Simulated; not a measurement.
`[OH][AlH][CH2]N[SiH3]`. Total charge 0; spin multiplicity 1. The geometry is a stationary point of PBE0-D4/def2-TZVP. It is one conformer, not always the lowest.

```xyz
13

O    -2.055   -1.322    1.044
Al   -0.430   -1.420    0.541
C     0.102   -0.545   -1.170
N     0.200    0.900   -0.933
Si    0.833    1.397    0.565
H    -2.688   -0.734    0.635
H     0.467   -2.465    1.318
H    -0.688   -0.742   -1.906
H     1.027   -0.969   -1.585
H     0.293    1.475   -1.757
H     0.250    0.367    1.516
H     2.306    1.303    0.777
H     0.381    2.756    0.955
```

**Question.** What is the dipole moment at ωB97M-V/def2-TZVPP? (An estimate is asked.)

**Answer.** The program gave: 3.23 D, with components (0.49, 2.24, -2.27) D in this frame, pointing from negative to positive charge.

**Question.** And with PBE, r2SCAN, B3LYP? (Best estimate.)

**Answer.** The calculation gave: PBE 3.13 D, r2SCAN 3.20 D, B3LYP 3.18 D.

**Question.** Give the Mulliken charges with ωB97M-V, r2SCAN, PBE in def2-TZVPP. (Best estimate.)

**Answer.** The calculation gave: 
```
atom  ωB97M-V  r2SCAN    PBE
  O1    -0.41   -0.45  -0.38
 Al2     0.54    0.57   0.45
  C3    -0.38   -0.24  -0.28
  N4    -0.29   -0.33  -0.26
 Si5     0.29    0.41   0.30
  H6     0.15    0.18   0.17
  H7    -0.12   -0.16  -0.13
  H8     0.12    0.06   0.09
  H9     0.12    0.07   0.09
 H10     0.09    0.12   0.13
 H11    -0.05   -0.09  -0.05
 H12    -0.04   -0.08  -0.07
 H13    -0.02   -0.07  -0.05
```

B3LYP here is the variant with VWN-RPA as its local correlation; programs differ in this.

Wall-clock times of runs on this molecule (13 atoms): PBE0-D4/def2-TZVPP single point, 4.6 s; wB97M-V/def2-TZVPP single point, 18 s; PBE0-D4/def2-TZVP relaxation, 68 s. They ran on 4 threads of Arm Neoverse V1. The hosts were shared, and the program was a development build.
